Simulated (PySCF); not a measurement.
Np (neptunium, neutral) across methods

[Rn] 5f3 6d2 7s2, one real determinant (an excited configuration). Calculation: PySCF 2.14, in cc-pVDZ-X2C (9s8p6d4f1g, 100 functions); the spin-free X2C one-electron Hamiltonian (Gaussian nucleus).

| method | E (hartree) | mean ε 7s α (eV) | mean ε 6d α (eV) | mean ε 7s β (eV) | Σ⟨r²⟩ (bohr²) | ⟨S²⟩ |
| --- | --- | --- | --- | --- | --- | --- |
| PBE0 | -28771.16 | -5.473 | -4.787 | -4.586 | 103.7 | 8.768 |
| UHF | -28763.36836 | -6.514 | -7.356 | -5.182 | 107.0 | 8.782 |
| r2SCAN | -28771.14 | -5.035 | -4.207 | -4.063 | 104.7 | 8.773 |
| LDA | -28755.20 | -5.112 | -3.811 | -4.333 | 103.3 | 8.757 |

⟨L²⟩ = 45.97 against 90 for a pure M term, so this real determinant mixes terms. Spin-orbit coupling, absent here, splits the open shell strongly.
